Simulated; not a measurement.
Reaction (redistribution): `NC[SiH2]Cl` + `C[C](O)([AlH2])[SiH3]` → `C[SiH](Cl)CN` + `O[CH]([AlH2])[SiH3]`

Calculated with an electronic-structure code (gas phase, PBE0-D4/def2-TZVP geometries, no zero-point term in ΔE). CCSD(T)/CBS is the MP2 limit (def2-TZVPP, def2-QZVPP) plus CCSD(T) − MP2 in def2-TZVPP, frozen cores. Functionals use def2-TZVPP. Each species was taken in one conformer, which may not be the lowest.

| level | ΔE (eV) |
| --- | --- |
| PBE-D4 | -0.52 |
| r2SCAN-D4 | -0.55 |
| PBE0-D4 | -0.53 |
| ωB97X-V | -0.52 |
| PBE | -0.54 |
| r2SCAN | -0.56 |
| PBE0 | -0.55 |
| CCSD/CBS(def2) | -0.54 |

Q: What does CCSD(T)/CBS give? (An estimate is asked.)

A: Computed: -0.52 eV. The listed levels differ from it by 0.00, -0.03, -0.01, 0.00, -0.02, -0.04, -0.03, -0.02 eV.

Largest T1 diagnostic among the species: 0.012.

The D4 term adds +0.03 eV with B3LYP and +0.02 eV with PBE0; it sums over pairs of atoms, weighted by their polarisabilities, and B3LYP, whose exchange is more repulsive, gets the larger term.

B3LYP here is the variant with VWN-RPA as its local correlation; programs differ in this.

CCSD(T)/CBS has its own doubt, a few kJ/mol and more with outer-core shells, so smaller differences from it don't rank the levels.

Wall-clock times of runs on species here (10 to 14 atoms): PBE-D4/def2-TZVPP single point (4 runs), 2.2 to 3 s each; CCSD(T)/def2-TZVPP single point (4 runs), 66 s to 11 min each. They ran on 2 to 4 threads of various Arm Neoverse and Intel Xeon processors. The hosts were shared with other jobs. The program was a development build.
